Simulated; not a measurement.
Input (PBE0/def2-TZVPD):

Input:
```yaml
crystal:
  periodic: [false, false, false]
  atoms:
    - {symbol: C, position_ang: [-1.53987489, 0.03915439, 0.09174102]}
    - {symbol: C, position_ang: [-0.36193975, -0.37539377, -0.77845974]}
    - {symbol: C, position_ang: [0.96532681, -0.11600465, -0.24776119]}
    - {symbol: O, position_ang: [1.20764649, 0.42101830, 0.86771278]}
    - {symbol: H, position_ang: [-1.54887711, -0.49308341, 1.04573096]}
    - {symbol: H, position_ang: [-1.55404977, 1.11655263, 0.27192710]}
    - {symbol: H, position_ang: [-2.47047873, -0.20749115, -0.41510041]}
    - {symbol: H, position_ang: [-0.37059478, 0.09573811, -1.77631676]}
    - {symbol: H, position_ang: [-0.36563074, -1.44897971, -1.03372118]}
    - {symbol: H, position_ang: [1.86558377, -0.37963425, -0.80217097]}
    - {symbol: H, position_ang: [0.40180237, 0.66221553, 1.37482849]}
basis:
  gaussian:
    orbitals: def2-TZVPD
hamiltonian:
  xc: {name: PBE0}
total_charge: 1
output: {forces: true}
```

Output:

```
Functional definition: PBE0
integrals: 0.10 GiB planned
1063 factors; their error is unknown
mean field: 1.13 GiB planned
mean field evaluation 1: about -5247.3962 eV, gradient 8.0e1 eV
mean field evaluation 2: about -5242.5560 eV, gradient 9.3e1 eV
mean field evaluation 4: about -5260.1136 eV, gradient 5.8e0 eV
mean field evaluation 8: about -5260.1789 eV, gradient 5.7e-2 eV
mean field evaluation 16: about -5260.1569 eV, gradient 6.7e-5 eV
mean field -5260.15694341 eV, -193.3072022078 hartree, gradient 1.3e-5 eV, S^2 0.000000; 0 other end points of the search recorded, 0 dependent functions left out
the calculation of the forces begins
reference -5260.15697418 eV, -193.3072033385 hartree; 16, 16 occupied and 198, 198 virtual orbitals, 1063 factors
Total energy: -5260.15697418 eV, -193.3072033385 hartree
Atom 0 at    -1.539875     0.039154     0.091741 Å, force     0.216935    -0.049495    -0.104407 eV/Å
Atom 1 at    -0.361940    -0.375394    -0.778460 Å, force    -0.038717     0.109452     0.227936 eV/Å
Atom 2 at     0.965327    -0.116005    -0.247761 Å, force    -0.181741     0.119730     0.250272 eV/Å
Atom 3 at     1.207646     0.421018     0.867713 Å, force    -0.097873    -0.100007    -0.207375 eV/Å
Atom 4 at    -1.548877    -0.493083     1.045731 Å, force    -0.001236    -0.025243     0.038291 eV/Å
Atom 5 at    -1.554050     1.116553     0.271927 Å, force    -0.001464     0.045663     0.004205 eV/Å
Atom 6 at    -2.470479    -0.207491    -0.415100 Å, force    -0.032947    -0.011636    -0.023984 eV/Å
Atom 7 at    -0.370595     0.095738    -1.776317 Å, force     0.019791     0.006134    -0.033449 eV/Å
Atom 8 at    -0.365631    -1.448980    -1.033721 Å, force     0.019907    -0.029851    -0.016150 eV/Å
Atom 9 at     1.865584    -0.379634    -0.802171 Å, force     0.054192    -0.014443    -0.030405 eV/Å
Atom 10 at     0.401802     0.662216     1.374828 Å, force     0.043154    -0.050306    -0.104933 eV/Å
Dipole moment:     0.114633    -0.066080    -0.138224 e Å
```
